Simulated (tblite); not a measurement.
C2H10BN, charge -1, doublet, at the geometry of the source list (a state made from the parent by changing its charge; the spin is typed, not shown lowest); GFN1-xTB run with tblite.

Here is a job for tblite.
```
$ tblite run mol.xyz --method gfn1 --charge -1 --spin 1 --grad --json tblite.json --no-restart

# file mol.xyz
14

B      1.25460000     0.28220000     0.81690000
H      1.84900000    -0.72330000     1.06550000
H      1.76290000     0.91750000    -0.05490000
H      1.03460000     0.93010000     1.79660000
C     -0.10710000    -1.14110000    -0.83750000
N     -0.21740000    -0.18940000     0.25800000
C     -1.03850000     0.95350000    -0.11320000
H     -1.08970000    -1.47870000    -1.18160000
H      0.41760000    -0.66330000    -1.66360000
H      0.47850000    -1.99910000    -0.51580000
H     -0.63880000    -0.65320000     1.05850000
H     -2.04080000     0.64840000    -0.42920000
H     -0.55050000     1.48220000    -0.93080000
H     -1.11440000     1.63410000     0.73130000
```

Task: What does tblite print? Leave out banner, timings and long lists.

Result: 
```
xTB calculator
 | screened Coulomb repulsion
 | Coulomb electrostatics
 |  * isotropic Klopman-Ohno-Mataga-Nishimoto electrostatics
 |  * onsite third-order electrostatics
 | DFT-D3(BJ) dispersion correction

halogen bonding energy    0.0000000000000E+00 Eh
repulsion energy          1.7521131829711E-01 Eh
dispersion energy        -4.2465788990595E-03 Eh
number of electrons       2.7000000000000E+01 e
integral cutoff           2.1261634374110E+01 bohr

------------------------------------------------------------
  cycle        total energy    energy error   density error
------------------------------------------------------------
      1     -14.19794568357  -1.4368910E+01   5.0618527E-01
      2     -14.20385358000  -5.9078964E-03   3.0958258E-01
      3     -14.13880270747   6.5050873E-02   1.1609236E-01
      4     -14.19304601812  -5.4243311E-02   7.0281700E-02
      5     -14.20008370492  -7.0376868E-03   5.1337874E-02
      6     -14.18026585587   1.9817849E-02   6.8512823E-02
      7     -14.21938665388  -3.9120798E-02   1.7775133E-02
      8     -14.19938829167   1.9998362E-02   4.7697813E-02
      9     -14.20761855256  -8.2302609E-03   3.7751068E-02
     10     -14.22076723143  -1.3148679E-02   8.8602686E-03
     11     -14.21854758842   2.2196430E-03   1.7726253E-02
     12     -14.22157149430  -3.0239059E-03   1.3533207E-03
     13     -14.22150246191   6.9032393E-05   2.7734119E-03
     14     -14.22157438789  -7.1925979E-05   6.0964632E-04
     15     -14.22157800467  -3.6167830E-06   8.5907505E-05
     16     -14.22157799265   1.2021495E-08   8.7376313E-05
     17     -14.22157805805  -6.5404590E-08   3.1728894E-05
     18     -14.22157806808  -1.0029495E-08   1.2469312E-06
------------------------------------------------------------

electronic energy        -1.4392542807480E+01 Eh
total energy             -1.4221578068082E+01 Eh

Post processing:
 | Mayer-Wiberg bond orders

[Info] Tight-binding results written to 'tblite.txt'
[Info] JSON dump of results written to 'tblite.json'
```
